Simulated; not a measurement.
Reaction (ligand exchange at the Si–C bond): `[SiH3][C]1=[CH][GeH2]1` + `OBF` → `FBO[SiH3]` + `[CH]1=[CH][GeH2]1`

Program: an electronic-structure code. Geometries: PBE0-D4/def2-TZVP. ΔE: electronic, gas phase. CBS: MP2 limit from def2 TZ/QZ plus the TZ coupled-cluster correction, frozen cores. This one scheme is used for every species. DFT in def2-TZVPP. For Ge outer-core shells are correlated without core-valence functions, which leaves a few kJ/mol of doubt a bond. Scalar relativity is left out up to krypton. One conformer a species, not always the lowest.

```csv
level,ΔE (kJ/mol)
B2PLYP,-62.8
PBE0,-53.7
MP2/CBS(def2),-57.4
CCSD/CBS(def2),-63.1
```

Task: What does CCSD(T)/CBS give? (An estimate is asked.)

Result: The calculation gave: -59.3 kJ/mol. The listed levels differ from it by -3.5, 5.6, 1.9, -3.8 kJ/mol.

Largest T1 diagnostic among the species: 0.013.

In def2-TZVPP, CCSD(T) changes the Hartree–Fock value by +21.0 kJ/mol (the triples alone add +3.8 kJ/mol) and MP2 changes it by +23.0 kJ/mol. From PBE to PBE0 (25 % exact exchange), in def2-TZVPP and without D4, ΔE moves by −5.5 kJ/mol.

CCSD(T)/CBS has its own doubt, a few kJ/mol and more with outer-core shells, so smaller differences from it don't rank the levels.

Wall times of runs on species here (5 to 10 atoms): PBE0-D4/def2-TZVPP single point (4 runs), 1.6 to 3.4 s each on 2 to 4 threads; PBE0-D4/def2-TZVP vibrational analysis (3 runs), 33 s to 2.2 min each on 2 threads. They ran on various AMD EPYC, Arm Neoverse and Intel Xeon processors (where recorded). Some hosts were shared, so the times are rough. The program was a development build.
